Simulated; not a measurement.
`[CH3][Al]([OH])[SiH2]F` → `[CH3][AlH][OH]` + `F[SiH]` at 298.15 K and 1 bar (silylene formation by 1,1-elimination).

Calculated with an electronic-structure code (gas phase, PBE0-D4/def2-TZVP geometries, no zero-point term in ΔE). CCSD(T)/CBS adds triple-zeta CCSD(T) − MP2 to the extrapolated MP2 energy (def2 sets, frozen cores). This one scheme is used for every species. Each species was taken in one conformer, which may not be the lowest.

| species | CCSD(T)/CBS energy (Eh) | H − E (kJ/mol) | S (J/(mol·K)) |
| --- | --- | --- | --- |
| `[CH3][Al]([OH])[SiH2]F` | -747.84870 | 208.0 | 397.2 |
| `[CH3][AlH][OH]` | -358.31021 | 163.6 | 305.3 |
| `F[SiH]` | -389.46371 | 32.3 | 239.1 |

H − E and S are ideal-gas, rigid-rotor, harmonic terms from PBE0-D4/def2-TZVP, for one conformer and one mirror image of each species. 1 Eh = 2625.50 kJ/mol, R = 8.31446 J/(mol·K).

Task: By hand: ΔE, ΔH, ΔS and ΔG.

Result: ΔE = (-358.31021) + (-389.46371) − (-747.84870) = 0.07478 Eh = 196.3 kJ/mol. Δ(H − E) = 163.6 + 32.3 − 208.0 = -12.1, so ΔH = 184.2 kJ/mol. ΔS = 305.3 + 239.1 − 397.2 = 147.2 J/(mol·K). ΔG = 184.2 − 298.15 × (147.2)/1000 = 140.3 kJ/mol.

Task: By hand: the equilibrium constant, and the temperature at which ΔG would vanish if ΔH and ΔS stayed fixed.

Result: log₁₀ K = −ΔG/(RT ln 10) = -24.6. ΔG = 0 at ΔH/ΔS = 1251 K.

The number of gas molecules changes by +1, which sets the sign of ΔS. A doubt of 5 kJ/mol in ΔE shifts log₁₀ K by 0.9 here. Other conformers and mirror images would add mixing entropy, several J/(mol·K) or more a flexible species. Modes under 60 cm⁻¹, often nearly free rotors, make the harmonic entropy too high. These are equilibria of isolated gas molecules and say nothing of rates. Largest T1 diagnostic: 0.015 (customary marks: 0.02 for closed shells, 0.045 for open ones).

Wall-clock times of runs on species here (3 to 11 atoms): PBE0-D4/def2-TZVP relaxation (3 runs), 3 to 91 s each; PBE0-D4/def2-TZVP vibrational analysis (3 runs), 3.7 to 98 s each. They ran on 2 to 4 threads of Arm Neoverse V1 (where recorded). Some hosts were shared with other jobs. The program was a development build.
